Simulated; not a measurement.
Ionisation ladder of plutonium, from Pu to Pu21+. Each ion is in the ground configuration listed by NIST, and IE = E(next ion) - E(this ion). Calculated with a radial shooting solver on a logarithmic mesh with Libxc functionals: Dirac Kohn-Sham, relativistic LDA (MacDonald-Vosko exchange, VWN5 correlation), spin-unpolarised, spherical densities, finite nucleus; open shells fill j = l - 1/2 first; Fermi nuclear charge, rms radius 5.8948 fm.

[
 {"species": "Pu", "configuration": "[Rn] 5f6 7s2", "E (hartree)": "-29582.0360", "IE, Delta-SCF (eV)": "6.510", "-e(HOMO) (eV)": "2.371", "HOMO": "5f5/2", "<r> HOMO (bohr)": "1.43", "IE, NIST (eV)": "6.026", "kind": "exp.", "error (eV)": "+0.484"},
 {"species": "Pu+", "configuration": "[Rn] 5f6 7s1", "E (hartree)": "-29581.7967", "IE, Delta-SCF (eV)": "11.876", "-e(HOMO) (eV)": "8.565", "HOMO": "5f5/2", "<r> HOMO (bohr)": "1.40", "IE, NIST (eV)": "11.5", "kind": "semi-emp.", "error (eV)": "+0.376"},
 {"species": "Pu2+", "configuration": "[Rn] 5f6", "E (hartree)": "-29581.3603", "IE, Delta-SCF (eV)": "22.108", "-e(HOMO) (eV)": "15.650", "HOMO": "5f5/2", "<r> HOMO (bohr)": "1.37", "IE, NIST (eV)": "21.1", "kind": "semi-emp.", "error (eV)": "+1.008"},
 {"species": "Pu3+", "configuration": "[Rn] 5f5", "E (hartree)": "-29580.5479", "IE, Delta-SCF (eV)": "36.184", "-e(HOMO) (eV)": "28.877", "HOMO": "5f5/2", "<r> HOMO (bohr)": "1.28", "IE, NIST (eV)": "35.0", "kind": "semi-emp.", "error (eV)": "+1.184"},
 {"species": "Pu4+", "configuration": "[Rn] 5f4", "E (hartree)": "-29579.2181", "IE, Delta-SCF (eV)": "51.712", "-e(HOMO) (eV)": "43.731", "HOMO": "5f5/2", "<r> HOMO (bohr)": "1.22", "IE, NIST (eV)": "49", "kind": "theory", "error (eV)": "+2.712"},
 {"species": "Pu5+", "configuration": "[Rn] 5f3", "E (hartree)": "-29577.3177", "IE, Delta-SCF (eV)": "78.268", "-e(HOMO) (eV)": "59.895", "HOMO": "5f5/2", "<r> HOMO (bohr)": "1.17", "IE, NIST (eV)": "80", "kind": "theory", "error (eV)": "-1.732"},
 {"species": "Pu6+", "configuration": "[Hg] 5f3 6p5", "E (hartree)": "-29574.4414", "IE, Delta-SCF (eV)": "91.589", "-e(HOMO) (eV)": "74.339", "HOMO": "5f5/2", "<r> HOMO (bohr)": "1.14", "IE, NIST (eV)": "95", "kind": "theory", "error (eV)": "-3.411"},
 {"species": "Pu7+", "configuration": "[Hg] 5f3 6p4", "E (hartree)": "-29571.0756", "IE, Delta-SCF (eV)": "105.28", "-e(HOMO) (eV)": "89.304", "HOMO": "5f5/2", "<r> HOMO (bohr)": "1.12", "IE, NIST (eV)": "109", "kind": "theory", "error (eV)": "-3.7"},
 {"species": "Pu8+", "configuration": "[Hg] 5f3 6p3", "E (hartree)": "-29567.2067", "IE, Delta-SCF (eV)": "119.29", "-e(HOMO) (eV)": "104.75", "HOMO": "5f5/2", "<r> HOMO (bohr)": "1.11", "IE, NIST (eV)": "124", "kind": "theory", "error (eV)": "-4.7"},
 {"species": "Pu9+", "configuration": "[Hg] 5f3 6p2", "E (hartree)": "-29562.8229", "IE, Delta-SCF (eV)": "130.52", "-e(HOMO) (eV)": "120.66", "HOMO": "5f5/2", "<r> HOMO (bohr)": "1.09", "IE, NIST (eV)": "139", "kind": "theory", "error (eV)": "-8.5"},
 {"species": "Pu10+", "configuration": "[Hg] 5f2 6p2", "E (hartree)": "-29558.0266", "IE, Delta-SCF (eV)": "150.79", "-e(HOMO) (eV)": "140.51", "HOMO": "5f5/2", "<r> HOMO (bohr)": "1.06", "IE, NIST (eV)": "159", "kind": "theory", "error (eV)": "-8.2"},
 {"species": "Pu11+", "configuration": "[Hg] 5f1 6p2", "E (hartree)": "-29552.4852", "IE, Delta-SCF (eV)": "171.87", "-e(HOMO) (eV)": "161.20", "HOMO": "5f5/2", "<r> HOMO (bohr)": "1.03", "IE, NIST (eV)": "179", "kind": "theory", "error (eV)": "-7.1"},
 {"species": "Pu12+", "configuration": "[Hg] 6p2", "E (hartree)": "-29546.1693", "IE, Delta-SCF (eV)": "203.58", "-e(HOMO) (eV)": "195.06", "HOMO": "6p1/2", "<r> HOMO (bohr)": "1.32", "IE, NIST (eV)": "200", "kind": "theory", "error (eV)": "+3.6"},
 {"species": "Pu13+", "configuration": "[Hg] 6p1", "E (hartree)": "-29538.6878", "IE, Delta-SCF (eV)": "220.77", "-e(HOMO) (eV)": "212.14", "HOMO": "6p1/2", "<r> HOMO (bohr)": "1.30", "IE, NIST (eV)": "219", "kind": "theory", "error (eV)": "+1.8"},
 {"species": "Pu14+", "configuration": "[Hg]", "E (hartree)": "-29530.5746", "IE, Delta-SCF (eV)": "263.41", "-e(HOMO) (eV)": "254.20", "HOMO": "6s1/2", "<r> HOMO (bohr)": "1.22", "IE, NIST (eV)": "258", "kind": "theory", "error (eV)": "+5.4"},
 {"species": "Pu15+", "configuration": "[Xe] 4f14 5d10 6s1", "E (hartree)": "-29520.8946", "IE, Delta-SCF (eV)": "281.87", "-e(HOMO) (eV)": "272.64", "HOMO": "6s1/2", "<r> HOMO (bohr)": "1.21", "IE, NIST (eV)": "278", "kind": "theory", "error (eV)": "+3.9"},
 {"species": "Pu16+", "configuration": "[Xe] 4f14 5d10", "E (hartree)": "-29510.5359", "IE, Delta-SCF (eV)": "390.00", "-e(HOMO) (eV)": "376.24", "HOMO": "5d5/2", "<r> HOMO (bohr)": "0.805", "IE, NIST (eV)": "389", "kind": "theory", "error (eV)": "+1.0"},
 {"species": "Pu17+", "configuration": "[Xe] 4f14 5d9", "E (hartree)": "-29496.2037", "IE, Delta-SCF (eV)": "417.82", "-e(HOMO) (eV)": "403.83", "HOMO": "5d5/2", "<r> HOMO (bohr)": "0.796", "IE, NIST (eV)": "416", "kind": "theory", "error (eV)": "+1.8"},
 {"species": "Pu18+", "configuration": "[Xe] 4f14 5d8", "E (hartree)": "-29480.8491", "IE, Delta-SCF (eV)": "446.08", "-e(HOMO) (eV)": "431.88", "HOMO": "5d5/2", "<r> HOMO (bohr)": "0.787", "IE, NIST (eV)": "444", "kind": "theory", "error (eV)": "+2.1"},
 {"species": "Pu19+", "configuration": "[Xe] 4f14 5d7", "E (hartree)": "-29464.4560", "IE, Delta-SCF (eV)": "474.77", "-e(HOMO) (eV)": "460.35", "HOMO": "5d5/2", "<r> HOMO (bohr)": "0.779", "IE, NIST (eV)": "474", "kind": "theory", "error (eV)": "+0.8"},
 {"species": "Pu20+", "configuration": "[Xe] 4f14 5d6", "E (hartree)": "-29447.0087", "IE, Delta-SCF (eV)": "503.87", "-e(HOMO) (eV)": "489.25", "HOMO": "5d5/2", "<r> HOMO (bohr)": "0.771", "IE, NIST (eV)": "503", "kind": "theory", "error (eV)": "+0.9"},
 {"species": "Pu21+", "configuration": "[Xe] 4f14 5d5", "E (hartree)": "-29428.4919", "IE, Delta-SCF (eV)": "533.37", "-e(HOMO) (eV)": "518.55", "HOMO": "5d5/2", "<r> HOMO (bohr)": "0.763", "IE, NIST (eV)": "532", "kind": "theory", "error (eV)": "+1.4"}
]

Reference values: NIST Atomic Spectra Database (exp. = measured, semi-emp. = semi-empirical, theory = theoretical value adopted there). The ionisation energy per charge of the ion left behind rises most, in proportion, at Pu16+ ([Xe] 4f14 5d10), from 17.617 to 22.941 eV. Against the entries that are not theoretical the mean signed error is +4.9 % and the largest +8.0 %. Spin polarisation and multiplet splitting are left out, so open shells lie too high by an amount that depends on their filling.

Beside tabulated values, note that spin-unpolarised runs miss the spin-polarisation part of the exchange energy of open shells.

Timing: 23 timed runs behind this took 0.15 to 0.2 s of wall time each (median 0.17 s), on one thread (processor not recorded).
